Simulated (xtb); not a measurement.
Li₂ (SMILES [Li][Li]), singlet, geometry from GFN2-xTB (such geometries of metal compounds can be far from the true shape).

The xtb input:
```
$ xtb mol.xyz --gfn 0 --json

# file mol.xyz
2

Li    -0.00000000    -0.00000000    -1.14955728
Li     0.00000000     0.00000000     1.14955728
```

Problem. What is the computed HOMO-LUMO gap (GFN0-xTB, run with xtb 6.7.1)?

Solution. 2.23 eV
